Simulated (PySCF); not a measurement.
## Computed structure and properties of La(NC)3

System: La(NC)3 (singlet); start: template (D3h). Method: PySCF 2.14.0, RKS BP86, La lcecp-1-SVP with ECP46, N def2-SVP, C def2-SVP; non-relativistic Hamiltonian with scalar-relativistic core potentials where named; density fitting; no spin-orbit coupling.

Input of the relaxation:

```python
mol = gto.M(atom='''
La     0.00000     0.00000    -0.00000
N      2.43662    -0.00002    -0.00000
C      3.61662    -0.00003    -0.00000
N     -1.21829     2.11019     0.00000
C     -1.80828     3.13210     0.00000
N     -1.21833    -2.11017     0.00000
C     -1.80834    -3.13207     0.00000''',
    basis={'La': 'lcecp-1-SVP', 'N': 'def2-SVP', 'C': 'def2-SVP'},
    ecp={'La': 'lcecp-1-SVP'},
    charge=0, spin=0)
mf = dft.RKS(mol, xc='B88,P86')
mf.grids.atom_grid = (50, 194)  # f atoms: unpruned, at least (60, 302)
mf = mf.density_fit()  # fitting sets: La AutoAux, N def2-universal-JKFIT, C def2-universal-JKFIT
mf.conv_tol = 1e-08; mf.max_cycle = 55
mf.kernel(dm0)  # dm0: converged density of the start geometry
# quasi-Newton relaxation in Cartesian coordinates to a largest gradient under 0.00045 Eh/bohr, steps kept in the point group
```

Run from Python with OMP_NUM_THREADS=2; the lines above give its settings. Where DIIS fails, smearing, a level shift and second-order steps follow.
It took 26 s on 2 threads of Arm Neoverse V1, on a shared host, from the converged density of the start.

Course of the relaxation:

```csv
step,energy above end (eV),largest force component within the symmetry (eV/Å)
0,0.2225,3.144
1,0.0989,1.840
2,0.0158,0.514
3,0.0001,0.075
4,0.0000,0.002
```

Relaxed geometry (D3h):

```xyz
7

La    0.0000    0.0000    0.0000
N     2.3415    0.0000    0.0000
C     3.5422    0.0000    0.0000
N    -1.1707    2.0278    0.0000
C    -1.7711    3.0676    0.0000
N    -1.1708   -2.0278    0.0000
C    -1.7711   -3.0676    0.0000
```

| contact | Å |
| --- | --- |
| La1–N2 (NC) | 2.342 |
| La1–N4 (NC) | 2.342 |
| La1–N6 (NC) | 2.342 |

On the finer grid (75, 302):

The HOMO is -7.14 eV and the LUMO is -4.03 eV. The dipole about the centre of mass is 0.00 D. The set of Mulliken populations of La1 outside the core potential is s 2.17, p 6.22, d 1.23, f 0.07 and the D3(BJ) dispersion energy (not in the energies) is -0.382 eV.

```json
{"atom": "La1", "Mulliken (e)": "1.32", "Löwdin (e)": "0.93", "spin (e)": "0.00"}
{"atom": "N2", "Mulliken (e)": "-0.30", "Löwdin (e)": "-0.24", "spin (e)": "0.00"}
{"atom": "C3", "Mulliken (e)": "-0.14", "Löwdin (e)": "-0.07", "spin (e)": "0.00"}
{"atom": "N4", "Mulliken (e)": "-0.30", "Löwdin (e)": "-0.24", "spin (e)": "0.00"}
{"atom": "C5", "Mulliken (e)": "-0.14", "Löwdin (e)": "-0.07", "spin (e)": "0.00"}
{"atom": "N6", "Mulliken (e)": "-0.30", "Löwdin (e)": "-0.24", "spin (e)": "0.00"}
{"atom": "C7", "Mulliken (e)": "-0.14", "Löwdin (e)": "-0.07", "spin (e)": "0.00"}
```

The large-core potential holds the 4f shell empty.

On the grid (50, 194), as all that follows. Harmonic modes: 1 unstable but soft, so probably a saddle point, though modes this soft are near the noise (counted below −25 cm⁻¹); lowest -38 cm⁻¹ (negative: unstable), highest 2042 cm⁻¹, zero-point energy 0.498 eV.

Taking off one NC (charge -1, singlet; the rest: singlet) in vacuum, both parts rigid, costs 8.40 eV; the small basis without counterpoise inflates it. Most of it is the attraction of opposite charges; other ways to part are cheaper, and one spin state was tried for the rest.

Rigid scan of NC along the line from its metal:

(distance to N2 (Å), energy (eV)): (2.04, 0.780), (2.14, 0.303), (2.24, 0.067), (2.34, 0.000), (2.44, 0.052), (2.54, 0.184), (2.74, 0.584), (3.04, 1.299), (3.44, 2.177), (3.94, 3.004)

One start shape was tried, so this needn't be the lowest isomer.
